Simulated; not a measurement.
Reaction (substitution at a C–C bond): `C/C=C(/C)F` + `[OH][Mg][Cl]` → `C[O][Mg][Cl]` + `C/C=C\F`

Isolated molecules relaxed with PBE0-D4/def2-TZVP; ΔE leaves out vibrations. CCSD(T)/CBS adds triple-zeta CCSD(T) − MP2 to the extrapolated MP2 energy (def2 sets, frozen cores). Double bonds are as drawn, so ΔE can hold a change between cis and trans. DFT in def2-TZVPP. For Mg outer-core shells are correlated without core-valence functions, which leaves a few kJ/mol of doubt a bond. Each species was taken in one conformer, which may not be the lowest.

`C/C=C(/C)F`:

```xyz
12

C     0.184    0.591    1.854
C    -0.195   -0.190    0.645
C     0.138    0.110   -0.601
C    -0.201   -0.616   -1.846
F     0.885    1.210   -0.849
H     0.761   -0.023    2.553
H     0.783    1.463    1.593
H    -0.704    0.935    2.393
H    -0.795   -1.085    0.776
H    -0.803   -1.497   -1.624
H     0.708   -0.930   -2.366
H    -0.761    0.032   -2.527
```

`[OH][Mg][Cl]`:

```xyz
4

O     0.667    0.982   -0.010
Mg   -0.330   -0.454    0.052
Cl   -1.586   -2.227    0.179
H     1.249    1.699   -0.220
```

`C[O][Mg][Cl]`:

```xyz
7

C    -0.389   -0.578    1.011
O     0.049    0.068   -0.125
Mg    0.601    0.893   -1.565
Cl    1.290    1.920   -3.356
H    -1.175   -1.310    0.783
H     0.428   -1.120    1.508
H    -0.803    0.128    1.744
```

`C/C=C\F`:

```xyz
9

C    -0.301   -0.679   -0.868
C     0.547    0.009    0.144
C     0.120    0.871    1.048
F    -1.169    1.229    1.150
H     0.039   -0.449   -1.882
H    -0.241   -1.766   -0.753
H    -1.346   -0.383   -0.782
H     1.611   -0.200    0.161
H     0.740    1.369    1.783
```

(1) Is it downhill or uphill in electronic energy at CCSD(T)/CBS, and by how much? (An estimate is asked.)

(2) What do these levels give: r2SCAN-D4, PBE0-D4, ωB97M-V, r2SCAN, PBE0, MP2/def2-TZVPP, CCSD/def2-TZVPP, CCSD(T)/def2-TZVPP, HF/def2-QZVPP, HF/CBS(def2), MP2/CBS(def2), CCSD/CBS(def2)? (Best estimate.)

Largest T1 diagnostic among the species: 0.011.

## Answers

(1) The calculation gave: Uphill: ΔE = +19.7 kcal/mol.

(2) The program gave: r2SCAN-D4 19.7, PBE0-D4 19.4, ωB97M-V 19.5, r2SCAN 19.5, PBE0 19.0, MP2/def2-TZVPP 20.9, CCSD/def2-TZVPP 18.9, CCSD(T)/def2-TZVPP 19.2, HF/def2-QZVPP 16.0, HF/CBS(def2) 16.0, MP2/CBS(def2) 21.4, CCSD/CBS(def2) 19.4 kcal/mol.

In def2-TZVPP, CCSD(T) changes the Hartree–Fock value by +2.9 kcal/mol (the triples alone add +0.3 kcal/mol) and MP2 changes it by +4.6 kcal/mol. The D4 term adds +0.7 kcal/mol with B3LYP and +0.4 kcal/mol with PBE0; it sums over pairs of atoms, weighted by their polarisabilities, and B3LYP, whose exchange is more repulsive, gets the larger term.

B3LYP here is the variant with VWN-RPA as its local correlation; programs differ in this.

Wall-clock times of runs on species here (4 to 12 atoms): PBE0-D4/def2-TZVPP single point (4 runs), 0.65 to 2.6 s each on 2 to 4 threads; B97M-V/def2-TZVPP single point (3 runs), 2.1 to 3.2 s each on 4 threads; wB97M-V/def2-TZVPP single point (4 runs), 2.7 to 9.5 s each on 2 to 4 threads; MP2/def2-QZVPP single point (3 runs), 4.8 to 19 s each on 2 to 4 threads; CCSD(T)/def2-QZVPP single point, 20 s on 4 threads; PBE0-D4/def2-TZVP vibrational analysis (3 runs), 8.5 to 74 s each on 4 threads. They ran on Arm Neoverse V1 or Intel Xeon 6975P-C (where recorded). Some hosts were shared, and the program was a development build.
